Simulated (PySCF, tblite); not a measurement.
Isomers of C4H9Cl2NSi2, one GFN2-xTB conformer each. Single-point energies are computed at PBE0/pcSseg-1 (PySCF, gas phase, no added dispersion term), electronic only.

```csv
SMILES,GFN2-xTB relative energy (kJ/mol)
N#C[Si@H](C[SiH3])CC(Cl)Cl,0.0
CC[Si@H](C#N)[SiH2]C(Cl)Cl,33.4
```

Conformers: `[N:1]#[C:2][Si@H:3]([CH2:4][SiH3:5])[CH2:6][CH:7]([Cl:8])[Cl:9]` with C2–Si3–C4–Si5 60°, C2–Si3–C6–C7 29°, Si3–C6–C7–Cl8 56°; `[CH3:1][CH2:2][Si@H:3]([C:4]#[N:5])[SiH2:6][CH:7]([Cl:8])[Cl:9]` with C1–C2–Si3–C4 -58°, C2–Si3–Si6–C7 166°, Si3–Si6–C7–Cl8 177°.

Q: What does PBE0/pcSseg-1 give for the same structures?

A: 
```
                    SMILES  PBE0/pcSseg-1 E (Eh)  PBE0/pcSseg-1 (kJ/mol)  GFN2-xTB (kJ/mol)  point group
N#C[Si@H](C[SiH3])CC(Cl)Cl           -1711.09696                     0.0                0.0           C1
CC[Si@H](C#N)[SiH2]C(Cl)Cl           -1711.08816                    23.1               33.4           C1
```

Both levels put the same isomer lowest. As drawn, the higher has an Si–Si bond, which the lower lacks.

Q: Which frontier levels, dipoles and rotational constants go with these structures?

A: 
```csv
SMILES,"HOMO (eV, PBE0/pcSseg-1)",LUMO (eV),dipole (D),"A, B, C (MHz)"
N#C[Si@H](C[SiH3])CC(Cl)Cl,-8.78,-0.66,4.06,"1475, 413.5, 396.9"
CC[Si@H](C#N)[SiH2]C(Cl)Cl,-8.27,-1.35,4.17,"1461, 394.2, 368.1"
```

Q: What happens when harmonic zero-point energies from GFN2-xTB frequencies are added?

A: 
```csv
SMILES,ZPE (kJ/mol),electronic (kJ/mol),with ZPE (kJ/mol)
N#C[Si@H](C[SiH3])CC(Cl)Cl,298.7,0.0,0.0
CC[Si@H](C#N)[SiH2]C(Cl)Cl,305.9,23.1,30.2
```

The zero-point energies span 7.2 kJ/mol. The order is unchanged.

Wall time of the runs with 18 atoms in the input: PBE0/pcSseg-1 NMR shielding in PySCF (2 runs), 27 s to 1.9 min each. They ran on one thread of AMD EPYC 9R45 or Arm Neoverse N1. Each time covers all that its run computed. The hosts were shared with other jobs.
